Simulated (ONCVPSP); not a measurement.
**revPBE ONCV dataset for Pr (Z = 59), scalar-relativistic all-electron reference.**

The input file (ONCVPSP 4.0.1):

```
# ATOM AND REFERENCE CONFIGURATION
# atsym  z   nc   nv     iexc    psfile
  Pr 59.00    9    4  -102130      upf
#
#   n    l    f
    1    0    2.00
    2    0    2.00
    2    1    6.00
    3    0    2.00
    3    1    6.00
    3    2   10.00
    4    0    2.00
    4    1    6.00
    4    2   10.00
    4    3    3.00
    5    0    2.00
    5    1    6.00
    6    0    2.00
#
# PSEUDOPOTENTIAL AND OPTIMIZATION
# lmax
    3
#
#   l,   rc,      ep,       ncon, nbas, qcut
    0    2.30    0.00    3    7    5.40
    1    2.05    0.00    3    7    5.20
    2    2.30    0.31    4    8    4.90
    3    1.25    0.00    5    9   11.10
#
# LOCAL POTENTIAL
# lloc, lpopt,  rc(5),   dvloc0
    3    5    1.25    0.00
#
# VANDERBILT-KLEINMAN-BYLANDER PROJECTORs
# l, nproj, debl
    0    2    2.00
    1    2    1.90
    2    2    3.60
    3    0    0.70
#
# MODEL CORE CHARGE
# icmod, fcfact, rcfact
    0    0.00    0.00
#
# LOG DERIVATIVE ANALYSIS
# epsh1, epsh2, depsh
   -3.00    5.00    0.02
#
# OUTPUT GRID
# rlmax, drl
    6.00    0.01
#
# TEST CONFIGURATIONS
# ncnf
    4
# nvcnf
#   n    l    f
    4
    4    3    3.00
    5    0    2.00
    5    1    6.00
    6    0    1.00
#
    4
    4    3    3.00
    5    0    2.00
    5    1    6.00
    6    0    0.00
#
    4
    4    3    2.00
    5    0    2.00
    5    1    6.00
    6    0    0.00
#
    5
    4    3    3.00
    5    0    2.00
    5    1    6.00
    6    0    0.00
    6    1    1.00
#
```

Command:

```bash
oncvpsp.x < Pr.dat > Pr.out
```

The program printed (shortened: citation, most of the input echo, consistency checks and plot data are left out):

```
ONCVPSP  (Optimized Norm-Conservinng Vanderbilt PSeudopotential)
scalar-relativistic version 4.0.1

#   n    l    f        energy (Ha)
    1    0    2.00    -1.5368170E+03
    2    0    2.00    -2.4723644E+02
    2    1    6.00    -2.2119390E+02
    3    0    2.00    -5.3340900E+01
    3    1    6.00    -4.5094602E+01
    3    2   10.00    -3.3528946E+01
    4    0    2.00    -1.0604104E+01
    4    1    6.00    -7.9109437E+00
    4    2   10.00    -4.0611982E+00
    4    3    3.00    -4.5143207E-02
    5    0    2.00    -1.4342659E+00
    5    1    6.00    -7.8934730E-01
    6    0    2.00    -1.2564610E-01

Reference configufation results
  iterations    34
  all-electron total energy (Ha)   -9.23760375D+03

Begin loop to  construct optimized pseudo wave functions
and semi-local pseudopoentials for all angular momenta

Calculating optimized projector #   1

 for l=   0

    Fraction of norm inside rc  0.930914
    Optimizing pswf for qcut=   5.39 a_B^-1,  ecut=  14.54 Ha
    Residual kinetic energy error=  1.14D-06 Ha

    Energy error per electron        Cutoff
         Ha          eV             Ha
         0.01000     0.27211        7.00
         0.00100     0.02721        9.60
         0.00010     0.00272       11.43
         0.00001     0.00027       13.26

Calculating optimized projector #   2

 for l=   0

    Fraction of norm inside rc  0.049143
    Optimizing pswf for qcut=   5.39 a_B^-1,  ecut=  14.54 Ha
    Residual kinetic energy error=  7.83D-07 Ha

    Energy error per electron        Cutoff
         Ha          eV             Ha
         0.01000     0.27211        4.62
         0.00100     0.02721        8.40
         0.00010     0.00272       10.75
         0.00001     0.00027       12.80

   Wellstate for l =  1  n =  7
     eigenvalue =   1.1107
     asymptotic potential =   1.6107
     half-point radius =  4.8506

Calculating optimized projector #   1

 for l=   1

    Fraction of norm inside rc  0.722220
    Optimizing pswf for qcut=   5.21 a_B^-1,  ecut=  13.56 Ha
    Residual kinetic energy error=  3.88D-05 Ha

    Energy error per electron        Cutoff
         Ha          eV             Ha
         0.01000     0.27211        4.05
         0.00100     0.02721        9.74
         0.00010     0.00272       12.38
         0.00001     0.00027       36.76

Calculating optimized projector #   2

 for l=   1

    Fraction of norm inside rc  0.086817
    Optimizing pswf for qcut=   5.21 a_B^-1,  ecut=  13.56 Ha
    Residual kinetic energy error=  1.06D-04 Ha

    Energy error per electron        Cutoff
         Ha          eV             Ha
         0.01000     0.27211        4.32
         0.00100     0.02721       10.59
         0.00010     0.00272       13.97
         0.00001     0.00027       34.77

WARNING wellstate: moderately localized bound state found for n= 5 l=  2
WARNING scattering state with energy  0.05000000
WARNING will be used for the first projector

   Wellstate for l =  2  n =  6
     eigenvalue =   0.0500
     asymptotic potential =   0.5500
     half-point radius = 23.4333

   Wellstate for l =  2  n =  8
     eigenvalue =   3.6500
     asymptotic potential =   4.1500
     half-point radius =  4.2654

Calculating optimized projector #   1

 for l=   2

    Fraction of norm inside rc  0.055441
    Optimizing pswf for qcut=   4.90 a_B^-1,  ecut=  12.01 Ha
    Residual kinetic energy error=  4.86D-07 Ha

    Energy error per electron        Cutoff
         Ha          eV             Ha
         0.01000     0.27211        2.97
         0.00100     0.02721        4.94
         0.00010     0.00272        6.57
         0.00001     0.00027        8.12

Calculating optimized projector #   2

 for l=   2

    Fraction of norm inside rc  0.141962
    Optimizing pswf for qcut=   4.90 a_B^-1,  ecut=  12.01 Ha
    Residual kinetic energy error=  7.78D-05 Ha

    Energy error per electron        Cutoff
         Ha          eV             Ha
         0.01000     0.27211        7.30
         0.00100     0.02721        8.60
         0.00010     0.00272       10.00
         0.00001     0.00027       48.94

Calculating optimized projector #   1

 for l=   3

    Fraction of norm inside rc  0.654952
    Optimizing pswf for qcut=  11.09 a_B^-1,  ecut=  61.55 Ha
    Residual kinetic energy error=  7.82D-03 Ha

    Energy error per electron        Cutoff
         Ha          eV             Ha
         0.01000     0.27211       60.08
         0.00100     0.02721      186.20
         0.00010     0.00272      357.38

Construct Vanderbilt / Kleinmman-Bylander projectors

B matrix Hermiticity error, ll=   0
   1   2    8.3713E-05

  Orthonormal projector coefficients  1.8973E+01  7.9635E-01

B matrix Hermiticity error, ll=   1
   1   2   -1.6549E-04

  Orthonormal projector coefficients  1.5849E+01  9.6493E-01

B matrix Hermiticity error, ll=   2
   1   2   -6.4548E-05

  Orthonormal projector coefficients  1.1863E+01  6.1733E-01

Pseudoatom total energy  -47.089392

Diagnostic tests using Vanderbilt-Kleinman-Bylander pseudopotentials
  1 or more projectors used as specified by nproj input data

   l    rcore       rmatch      e in        delta e   norm test  slope test

   0   2.3072447   2.3772977  -1.4342659   0.0000045   1.0001145   1.0001139
   0   2.3072447   2.3772977  -0.1256461   0.0000016   1.0000291   1.0000180

   1   2.0593588   2.1218854  -0.7893473   0.0000222   1.0001175   1.0001667
   1   2.0593588   2.1218854   1.1106527   0.0000243   1.0002113   1.0002113

   2   2.3072447   2.3772977   0.0500000   0.0000015   1.0000371   1.0000371
   2   2.3072447   2.3772977   3.6500000   0.0000745   1.0003916   1.0003916

   3   1.2534287   1.2914855  -0.0451432   0.0000210   0.9998915   0.9998258

 Testing for bound ghosts
   n   l    E NL Schr. Eq   E Basis Diag.   E Cutoff

       0                       -8.121793     35.73  WARNING - GHOST(-)
   1   0       -1.434261       -1.425553     35.73
   2   0       -0.125645       -0.091025     35.73

       1                       -1.912192     52.49  WARNING - GHOST(-)
   2   1       -0.789325       -0.786422     52.49

   3   2       -0.072872       -0.061064     64.62

 Testing for highly-localized positive-energy ghosts
       l    <radius>/rc     E Basis Diag.   E Cutoff

       2        0.555956        4.251224     64.62  WARNING - GHOST(+)

Test configuration 0

   n   l     f        eae           eps        diff
   1   0  2.0000-1536.81695135
   2   0  2.0000 -247.23644289
   2   1  6.0000 -221.19389793
   3   0  2.0000  -53.34089984
   3   1  6.0000  -45.09460216
   3   2 10.0000  -33.52894582
   4   0  2.0000  -10.60410357
   4   1  6.0000   -7.91094373
   4   2 10.0000   -4.06119815
   4   3  3.0000   -0.04514321   -0.04512221    2.10D-05
   5   0  2.0000   -1.43426588   -1.43426141    4.47D-06
   5   1  6.0000   -0.78934730   -0.78932512    2.22D-05
   6   0  2.0000   -0.12564610   -0.12564453    1.57D-06

    Total energies and differences
      AE_ref= -9.23760375D+03  AE_tst= -9.23760375D+03  dif=  0.00D+00
      PS_ref= -4.70893920D+01  PS_tst= -4.70893920D+01  dif= -2.84D-14
      PSP excitation error=  2.84D-14

Test configuration 1

   n   l     f        eae           eps        diff
   1   0  2.0000-1537.02940597
   2   0  2.0000 -247.44785600
   2   1  6.0000 -221.40546723
   3   0  2.0000  -53.55083875
   3   1  6.0000  -45.30457305
   3   2 10.0000  -33.73905475
   4   0  2.0000  -10.81453243
   4   1  6.0000   -8.12158219
   4   2 10.0000   -4.27219410
   4   3  3.0000   -0.25639677   -0.25698313   -5.86D-04
   5   0  2.0000   -1.64846397   -1.64844339    2.06D-05
   5   1  6.0000   -1.00326236   -1.00333210   -6.97D-05
   6   0  1.0000   -0.29272638   -0.29278200   -5.56D-05

    Total energies and differences
      AE_ref= -9.23760375D+03  AE_tst= -9.23739551D+03  dif=  2.08D-01
      PS_ref= -4.70893920D+01  PS_tst= -4.68816957D+01  dif=  2.08D-01
      PSP excitation error=  5.47D-04

Test configuration 2

psatom: WARNING lschvkbb convergence error n,l,iter=   4   3   3
ea(ii),et,emin,emax -4.512221E-02 -4.963443E-02 -4.963443E-02 -4.963443E-02
run_config: WARNING for fully non-local PS atom, stg. 1
 WARNING no output for configuration 3

Test configuration 3

psatom: WARNING lschvkbb convergence error n,l,iter=   4   3   3
ea(ii),et,emin,emax -4.512221E-02 -4.963443E-02 -4.963443E-02 -4.963443E-02
run_config: WARNING for fully non-local PS atom, stg. 1
 WARNING no output for configuration 4

Test configuration 4

psatom: WARNING lschvkbb convergence error n,l,iter=   4   3   3
ea(ii),et,emin,emax -4.512221E-02 -4.963443E-02 -4.963443E-02 -4.963443E-02
run_config: WARNING for fully non-local PS atom, stg. 1
 WARNING no output for configuration 5
```

Note: ghosts flagged at negative energy: s at -221.0 eV, p at -52.0 eV; GHOST(+) flagged for d at 115.7 eV. A true bound ghost makes a file unfit for plane-wave use.

The run took about 4.4 s on one core of a shared server CPU.
